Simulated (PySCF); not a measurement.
**Stretching AtI**

Set-up: basis At cc-pVTZ-PP with ECP60, I cc-pVTZ-PP with ECP28; scalar-relativistic core potentials; PySCF 2.14. Energies in eV from At + I in their ground configurations at the same level. State: ¹Σ⁺ (singlet), closed shell.

All columns are PBE0. A positive dipole means At(−)I(+).

| R (Å) | E (eV) | μ (D) | Mulliken charge on At (basis-dependent) | HOMO (eV) | LUMO (eV) | Mayer bond order | ⟨S²⟩ |
| --- | --- | --- | --- | --- | --- | --- | --- |
| 2.377 | -0.597 | -0.46 | 0.04 | -6.65 | -1.85 | 1.22 | 0.00 |
| 2.488 | -1.361 | -0.52 | 0.05 | -6.81 | -2.44 | 1.19 | 0.00 |
| 2.598 | -1.759 | -0.57 | 0.05 | -6.96 | -2.99 | 1.15 | 0.00 |
| 2.681 | -1.891 | -0.61 | 0.05 | -7.07 | -3.36 | 1.13 | 0.00 |
| 2.764 | -1.921 | -0.64 | 0.05 | -7.16 | -3.71 | 1.11 | 0.00 |
| 2.847 | -1.877 | -0.67 | 0.05 | -7.25 | -4.03 | 1.10 | 0.00 |
| 2.958 | -1.740 | -0.71 | 0.05 | -7.35 | -4.41 | 1.08 | 0.00 |
| 3.096 | -1.491 | -0.76 | 0.05 | -7.46 | -4.83 | 1.06 | 0.00 |
| 3.261 | -1.142 | -0.81 | 0.05 | -7.57 | -5.25 | 1.04 | 0.00 |
| 3.483 | -0.665 | -0.87 | 0.05 | -7.69 | -5.70 | 1.02 | 0.00 |

A fit through these points gives, at Re = 2.752 Å, μ = -0.64 D and dμ/dR = -0.411 D/Å; the reduced mass is 79.1 u.

**Question.** How strong is the fundamental in the double-harmonic approximation, I = 42.26·(dμ/dR)²/μred km/mol?

**Answer.** I = 42.26·(-0.411)²/79.1 = 0.0902 km/mol at PBE0.

These are scalar-relativistic numbers at best; spin–orbit coupling would shift them, the dissociation energy most.
